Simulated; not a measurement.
Values are calculated unless marked as measured or tabulated.
How relativity changes the ionisation of the polonium ion Po+ ([Hg] 6p3) to Po2+ ([Hg] 6p2). Spin-unpolarised spherical Kohn-Sham, PBEsol, point nucleus unless stated (finite: rms radius 5.5628 fm), a radial shooting solver on a logarithmic mesh with Libxc functionals. A level marked "c x" has the speed of light scaled by that factor and shares open shells by 2j + 1; other Dirac levels either fill j = l - 1/2 first or share by 2j + 1.

level                               E(Po+) (hartree)  E(Po2+) (hartree)  IE (eV)   HOMO  <r> HOMO (bohr)
non-rel.                                 -20675.1994        -20674.5760   16.966     6p            2.678
scalar-rel.                              -22186.5589        -22185.9323   17.051     6p            2.615
scalar-rel., finite nucleus              -22179.2945        -22178.6678   17.054     6p            2.615
Dirac, 2j+1 shares                       -22241.5481        -22240.9141   17.253  6p3/2            2.708
Dirac, low j first                       -22241.6513        -22241.0720   15.763  6p3/2            2.730
Dirac, 2j+1 shares, finite nucleus       -22234.1810        -22233.5469   17.256  6p3/2            2.707
Dirac, c x 0.85                          -23080.5990        -23079.9558   17.504  6p3/2            2.730
Dirac, c x 3                             -20819.8150        -20819.1909   16.984  6p3/2            2.680
Dirac, c x 5                             -20726.6117        -20725.9880   16.972  6p3/2            2.679

NIST Atomic Spectra Database: 19 eV (semi-empirical). The relativistic part of the total energy of Po+ is -1559 hartree (Dirac, 2j+1 shares, finite nucleus), 7.5 % of the non-relativistic value. Spin polarisation and multiplet splitting of open shells are left out at every level.

Beside tabulated values, note that relativity, absent from the non-relativistic runs, is large for the heavy elements, and spin-unpolarised runs miss the spin-polarisation part of the exchange energy of open shells, and scalar-relativistic runs lack spin-orbit coupling.

Cost: 18 timed runs behind this needed 0.1 to 0.16 s of wall time each (median 0.15 s), on one thread (processor not recorded).
